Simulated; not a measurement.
C₂H₈OSi₂ (`COC1[SiH2][SiH2]1`), 13 atoms. Total charge 0; spin multiplicity 1. All runs use 4 threads of a server CPU on a shared host. Correlated methods freeze the cores.

(1) How many basis functions does each run have, and how long does it take? direct RPA on PBE orbitals/def2-TZVPP energy; RKS PBE0-D4/def2-TZVP relaxation (10 steps); RHF-MP2/def2-QZVPP energy; RKS PBE0-D4/def2-TZVPP energy; RKS CAM-B3LYP-D4/def2-TZVPP energy; RKS PBE0-D4/def2-TZVP frequencies; RKS ωB97M-V/def2-SVP energy; RKS PBE0-D4/def2-SVP energy; RKS BHLYP-D4/def2-TZVPP energy; RKS PBE0-D4/def2-QZVPP energy; RHF-CCSD(T)/def2-SVP energy; RKS ωB97M-V/def2-QZVPP energy. (An estimate is asked.)

## Answers

(1) Computed: Other jobs shared the machine, so times are rough.

| level | job | functions | wall time | peak host memory (GiB) |
| --- | --- | --- | --- | --- |
| RKS PBE0-D4/def2-SVP | energy | 118 | 1.1 s | 0.3 |
| RKS ωB97M-V/def2-SVP | energy | 118 | 2.9 s | 0.4 |
| RKS PBE0-D4/def2-TZVPP | energy | 289 | 3.6 s | 0.8 |
| RKS BHLYP-D4/def2-TZVPP | energy | 289 | 3.9 s | 0.84 |
| RHF-CCSD(T)/def2-SVP | energy | 118 | 4.7 s | 0.64 |
| RKS CAM-B3LYP-D4/def2-TZVPP | energy | 289 | 4.8 s | 0.9 |
| direct RPA on PBE orbitals/def2-TZVPP | energy | 289 | 6.5 s | 0.82 |
| RKS PBE0-D4/def2-QZVPP | energy | 551 | 8 s | 2.4 |
| RKS ωB97M-V/def2-QZVPP | energy | 551 | 18 s | 2.8 |
| RHF-MP2/def2-QZVPP | energy | 551 | 27 s | 4.2 |
| RKS PBE0-D4/def2-TZVP | relaxation (10 steps) | 215 | 33 s | 0.6 |
| RKS PBE0-D4/def2-TZVP | frequencies | 215 | 3 min | 0.61 |

Hardware for the timed runs behind this: 4 threads of Intel Xeon 6975P-C. The machines were shared, and the program was a development build.
